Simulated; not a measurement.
All-electron atom: Bk4+ in [Rn] 5f7 (the NIST ground configuration).

All-electron calculation, scalar-relativistic Kohn-Sham, PBE, spin-polarised, spherical densities, point nucleus; open shells are filled with parallel spins first (spin-orbit coupling, left out, can overturn this in heavy ions). Program: a radial shooting solver on a logarithmic mesh with Libxc functionals.

Energy parts (eV):
| part | energy |
|---|---|
| total | -872796.72 |
| kinetic | 1054313.43 |
| electron-nucleus | -2230938.09 |
| Hartree | 317947.78 |
| exchange-correlation | -14119.84 |

Orbitals (lengths in bohr, moments of r in powers of bohr; r(max) is where P^2 peaks; r(90%) holds 90 % of the orbital's charge):
orbital,occ.,eigenvalue (eV),r(90%),<1/r>,<r^2>,r(max)
1s down,1,-132418.1,0.0234,136.2,0.0002237,0.007334
1s up,1,-132418.1,0.0234,136.2,0.0002237,0.007334
2s up,1,-25309.75,0.0826,32.08,0.003321,0.04435
2s down,1,-25309.73,0.0826,32.08,0.003321,0.04435
2p up,3,-20585.32,0.0819,25.86,0.003069,0.03857
2p down,3,-20585.29,0.0819,25.86,0.003069,0.03857
3s up,1,-6532.257,0.200,11.75,0.02130,0.1260
3s down,1,-6531.313,0.200,11.75,0.02130,0.1260
3p up,3,-5238.553,0.212,10.02,0.02341,0.1303
3p down,3,-5237.552,0.212,10.02,0.02340,0.1303
3d up,5,-4214.827,0.200,9.235,0.01958,0.1068
3d down,5,-4214.042,0.200,9.236,0.01958,0.1068
4s up,1,-1749.205,0.419,5.142,0.09718,0.2799
4s down,1,-1748.604,0.419,5.140,0.09720,0.2800
4p up,3,-1327.955,0.460,4.448,0.1153,0.3021
4p down,3,-1327.462,0.460,4.448,0.1153,0.3021
4d up,5,-938.4335,0.487,4.016,0.1250,0.3047
4d down,5,-937.8819,0.487,4.016,0.1250,0.3047
4f up,7,-537.2582,0.495,3.678,0.1203,0.2618
4f down,7,-536.3609,0.494,3.678,0.1202,0.2620
5s up,1,-433.6883,0.847,2.356,0.4036,0.5741
5s down,1,-430.7483,0.844,2.365,0.4013,0.5730
5p up,3,-300.5106,0.965,2.012,0.5180,0.6412
5p down,3,-296.6966,0.962,2.022,0.5147,0.6396
5d up,5,-169.4131,1.14,1.689,0.7010,0.7174
5d down,5,-164.8975,1.14,1.697,0.6976,0.7147
6s up,1,-99.1305,1.82,1.030,1.850,1.195
6s down,1,-95.0959,1.84,1.016,1.892,1.201
6p up,3,-65.5479,2.23,0.8271,2.739,1.423
6p down,3,-62.6326,2.28,0.8087,2.840,1.439
5f up,7,-49.3153,1.72,1.185,1.445,0.8817
5f down,0,-44.8378,1.78,1.169,1.523,0.8798

The highest occupied level is 5f up at -49.315 eV. The density falls to 0.001 e/bohr^3 at r = 3.25 bohr. Spin moment in Bohr magnetons: 7. Summed over all electrons, <r^2> = 45.71 bohr^2, which gives a Langevin (diamagnetic) susceptibility term of -36.2 x 10^-6 cm^3/mol.

The run behind this took 0.45 s on one thread (processor not recorded).
